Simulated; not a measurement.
Relaxation path of C2H7NSi (drawn as C=[Si](C)N). Calculation: PBE/def2-TZVP, restricted as run.

```xyz
11

N     -1.1963    -1.4303    -0.2481
C      1.5482     0.1089    -0.5729
C     -0.8154     1.2667     0.9931
Si    -0.1804    -0.0067     0.1216
H     -0.8100    -2.2108    -0.8227
H     -2.1749    -1.4808     0.1103
H      1.9682    -0.9113    -0.6892
H      1.5155     0.6105    -1.5617
H      2.1872     0.6953     0.1189
H     -1.8295     1.2149     1.3647
H     -0.2128     2.1436     1.1860
```
Charge 0, spin multiplicity 1.

Energy above the end point at the optimiser's evaluations (trial steps that it rejected included):

(evaluation, kcal/mol): (1, 6.86); (2, 1.60); (4, 0.33); (5, 0.28); (6, 0.17); (8, 0.41); (9, 0.02); (11, 0.01); (12, 0.00); (13, 0.00); (15, 0.00); (16, 0.00)

Distances along the way (Å):

```
evaluation  N1–Si4  C3–Si4  N1–H5
----------  ------  ------  -----
1             1.79    1.67   1.04
4             1.71    1.71   1.01
7             1.71    1.71   1.01
10            1.71    1.71   1.01
13            1.71    1.71   1.01
16            1.71    1.71   1.01
```

Outcome: the intended bonds are there; minimum (C1, close to Cs). Another start of this set ends 2.15 kcal/mol lower at this level (C=C[SiH2]N; C1).
